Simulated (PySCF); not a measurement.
## How methods differ on the excitation energy of Po⁺

Po⁺ [Xe] 4f14 5d10 6s2 6p3 (4S) → Po⁺ [Xe] 4f14 5d10 6s1 6p3 7s1 (6S), as a difference of total energies. Calculation: PySCF 2.14, in aug-cc-pVTZ-PP with one added diffuse shell each of d, f type with ECP60MDF (6s5p5d3f, 67 functions); a scalar-relativistic core potential. Correlated levels: valence: 5s2 5p6 5d10 frozen. The calculations carry no spin-orbit coupling.

```tsv
method	excitation energy (eV)
UHF	16.892
MP2 (valence)	17.656
SCS-MP2 (valence)	18.017
CCSD (valence)	17.759
CCSD(T) (valence)	17.785
```

Task: How much does correlation contribute at CCSD(T) (valence)?

Result: 17.785 − (16.892) = 0.893 eV, measured against UHF.

Spin-orbit coupling is strong in these open shells (close to jj coupling). The scalar numbers leave it out and a first-order estimate fails, so it can dominate the gap to the real levels.

The promoted electron is Rydberg-like, and one or two diffuse shells describe it only roughly, which tends to raise the upper state.
